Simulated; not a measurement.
Species: At3+. Configuration: [Hg] 6p1 5f1 (not the ground configuration). All-electron calculation, Dirac Kohn-Sham, PBE, spin-unpolarised, spherical densities, point nucleus; open shells fill j = l - 1/2 first. Program: a radial shooting solver on a logarithmic mesh with Libxc functionals.

Spin-orbit splittings of the eigenvalues, e(l+1/2) - e(l-1/2), with zeta = 2 splitting/(2l+1) and mean radii in bohr:

shell  occ.  splitting (eV)  zeta (eV)  <r> j=l-1/2  <r> j=l+1/2
2p        6            2601       1734      0.05196      0.06126
3p        6           586.3      390.9       0.1559       0.1728
3d       10           123.2      49.30       0.1498       0.1548
4p        6           146.4      97.62       0.3632       0.3982
4d       10           27.30      10.92       0.4000       0.4110
4f       14           6.496      1.856       0.4148       0.4207
5p        6           29.86      19.91       0.8344       0.9196
5d       10           3.962      1.585        1.094        1.129
5f        1          0.1163    0.03323        2.780        2.822
6p        1           4.253      2.836        2.099        2.315

Run time: the calculation behind this took 0.21 s of wall time on one thread (processor not recorded).
